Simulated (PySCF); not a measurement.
Results of a calculation; reference values are marked as such.
## GeBCl3O2

The system: GeBCl3O2, a molecule drawn as a unit of a network glass or zeolite (built as: Ge B3, Cl ends, O bridges); neutral, singlet. The structure was relaxed in the gas phase by PBE0-D3(BJ)/def2-SVP. No frequency run checks that it is a minimum.

SMILES: ClB1[O][Ge]([Cl])([Cl])[O]1

```xyz
7

Cl    1.419   -2.282   -1.430
B     0.605   -1.008   -0.572
O     0.930    0.339   -0.660
Ge   -0.422    0.605    0.506
Cl    0.127    1.295    2.421
Cl   -2.090    1.669   -0.221
O    -0.462   -1.189    0.294
```
Atoms count from 1 in this order.

Shieldings: GIAO PBE0/pcSseg-2.  Core levels by delta-SCF with SCAN, pcX-2 on the ionised atom and pcseg-1 elsewhere, spin-free X2C (2p3/2 is the spin-free 2p value less a third of a first-order spin-orbit splitting); from the vacuum level, for chosen atoms.

Problem. Give the shieldings and core levels atom by atom.

Solution. 
```json
{"atoms": "Cl1", "bonded to": "1 B", "σ (ppm)": "885.7", "δ (ppm)": "-", "core level (eV)": "2p3/2 206.71"}
{"atoms": "B2", "bonded to": "1 Cl + 2 O", "σ (ppm)": "68.2", "δ (ppm)": "-", "core level (eV)": "1s 199.15"}
{"atoms": "O3 O7", "bonded to": "1 B + 1 Ge", "σ (ppm)": "92.9", "δ (ppm)": "-", "core level (eV)": "1s 538.79"}
{"atoms": "Ge4", "bonded to": "2 Cl + 2 O", "σ (ppm)": "1273.3", "δ (ppm)": "-", "core level (eV)": "-"}
{"atoms": "Cl5 Cl6", "bonded to": "1 Ge", "σ (ppm)": "802.3", "δ (ppm)": "-", "core level (eV)": "2p3/2 207.16"}
```

Values are those of this one static structure; atoms that internal rotation interchanges would show their mean in an NMR spectrum.

Problem. By CAM-B3LYP/def2-SVPD (TDDFT singlets, Tamm-Dancoff triplets, ionisation by delta-SCF), where does absorption start, and what does vertical ionisation take?

Solution. The first singlet with intensity lies at 6.48 eV (f 0.015); what lies below it is dark. The lowest singlet lies at 6.31 eV (f 0.000), the strongest of the first 6 at 7.05 eV (f 0.059), the lowest triplet at 5.93 eV; vertical ionisation takes 11.93 eV.

Shieldings and excitations lack spin-orbit coupling, which matters at and next to atoms heavier than Zn.

Time and hardware: 3 timed runs behind this (inputs of 7 atoms) needed 23 s to 3.1 min of wall time each, on one thread of Arm Neoverse V1. For example: PBE0/pcSseg-2 NMR shielding, 55 s; TDDFT CAM-B3LYP/def2-SVPD, 3.1 min. The times give a sense of scale, and aren't a controlled comparison. The hosts were shared with other jobs, which can slow a run.
